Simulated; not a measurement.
Species: Kr24+. Configuration: [Ne] 3s1 4f1 (not the ground configuration). All-electron calculation, scalar-relativistic Kohn-Sham, r2SCAN, spin-unpolarised, spherical densities, finite nucleus; meta-GGA in the generalised Kohn-Sham scheme; Fermi nuclear charge, rms radius 4.1884 fm. Program: a radial shooting solver on a logarithmic mesh with Libxc functionals.

Normalised radial functions P(r) = r R(r), r in bohr:

```
   r/bohr * 2s (the largest magnitude, 2.49, reaches the edge; | marks zero)
 0.002236                             |  *
  0.00282                             |   *
 0.003556                             |    *
 0.004521                             |     *
 0.005701                             |      *
  0.00719                             |        *
  0.00914                             |         *
  0.01153                             |           *
  0.01454                             |            *
  0.01848                             |             *
   0.0233                             |            *
  0.02939                             |           *
  0.03736                             |        *
  0.04712                             |   *
  0.05942                           * |
  0.07554                   *         |
  0.09526           *                 |
   0.1201    *                        |
   0.1527  *                          |
   0.1926    *                        |
   0.2429          *                  |
   0.3088                  *          |
   0.3894                        *    |
   0.4911                           * |
   0.6243                             *
   0.7873                             *
   0.9929                             *
    1.262                             *
    1.592                             *
    2.007                             *
```

2s: eigenvalue -2980.2 eV, 1 radial node at r = 0.0553 bohr, <r> = 0.180 bohr, 90 % of the charge inside 0.277 bohr.

Cost: the calculation behind this took 0.05 s of wall time on one thread (processor not recorded).
